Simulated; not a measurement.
`B[SiH](B)O` + `CC=N` → `BN=CC` + `B[SiH2]O`  (cleavage of the B–Si bond)

Program: an electronic-structure code. Geometries: PBE0-D4/def2-TZVP. ΔE: electronic, gas phase. CCSD(T)/CBS adds triple-zeta CCSD(T) − MP2 to the extrapolated MP2 energy (def2 sets, frozen cores). Each species was taken in one conformer, which may not be the lowest.

```tsv
species	CCSD(T)/CBS(def2) energy (Eh)
`B[SiH](B)O`	-417.41590
`CC=N`	-133.79309
`BN=CC`	-159.20986
`B[SiH2]O`	-392.05150
```

Question: Work out ΔE.

Answer: ΔE = (-159.20986) + (-392.05150) − (-417.41590) − (-133.79309) = -0.05237 Eh = -32.9 kcal/mol.

Largest T1 diagnostic among the species: 0.015.

Leaving LDA and LC-ωPBE aside and taking each functional with its dispersion term where it has one, the values, not all of them listed here, spread over 3.7 kcal/mol, from BLYP-D4 to ωB97X-V. LDA lies −4.1 kcal/mol from PBE without D4. At CCSD(T), def2-SVP lies −4.6 kcal/mol from the extrapolated value and def2-TZVPP +0.0 kcal/mol. From BLYP to BHLYP (50 % exact exchange), in def2-TZVPP and without D4, ΔE moves by +1.7 kcal/mol.

Wall-clock times of runs on species here (8 to 10 atoms): BLYP-D4/def2-TZVPP single point (4 runs), 0.85 to 5.5 s each; PBE0-D4/def2-TZVP vibrational analysis (4 runs), 29 s to 3.1 min each. They ran on 2 threads of Arm Neoverse V2 or Intel Xeon Platinum 8259CL (where recorded). Some hosts were shared, and the program was a development build.
